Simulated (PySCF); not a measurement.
F$_{6}$Se, charge -1, doublet, at a GFN2-xTB geometry (a state made from the parent by changing its charge; the spin is typed, not shown lowest).

Here is a job for PySCF.
```python
from pyscf import gto, scf, dft

mol = gto.M(
    atom='''
F     1.073325   -1.779691   -0.247222
Se    0.058334   -0.005759   -0.097854
F     1.427378    1.513327   -0.229955
F    -1.228817   -1.079439    0.490230
F    -1.195370    0.137501   -1.712492
F     0.674935   -0.080780    1.566347
F    -0.971824    1.310836    0.502764
''',
    basis='cc-pvdz',
    charge=-1,
    spin=1,
    verbose=4,
)

mf = dft.UKS(mol)
mf.xc = 'pbe'
mf = mf.density_fit(auxbasis='def2-universal-jkfit')
mf.kernel()
```

Problem. Estimate the Mulliken (on the basis functions themselves) charges in atom order that DF-PBE/cc-pVDZ (PySCF) returns for this input.

Solution. F1 -0.41, Se2 1.30, F3 -0.41, F4 -0.36, F5 -0.41, F6 -0.36, F7 -0.36

Problem. Estimate the nuclear repulsion energy that DF-PBE/cc-pVDZ returns for this input.

Solution. 739.0411 Eh

Problem. What number of basis functions does DF-PBE/cc-pVDZ give?

Solution. 111

Problem. Give the HOMO energy at the level DF-PBE/cc-pVDZ.

Solution. -1.76 eV

Problem. What <S^2> does DF-PBE/cc-pVDZ give?

Solution. 0.753

Problem. What total energy does DF-PBE/cc-pVDZ give?

Solution. -2999.6713 Eh

These values belong to the state on which the SCF converged, which isn't shown to be the lowest.

Problem. Roughly what does it cost on one core?

Solution. very roughly 23 core-seconds.
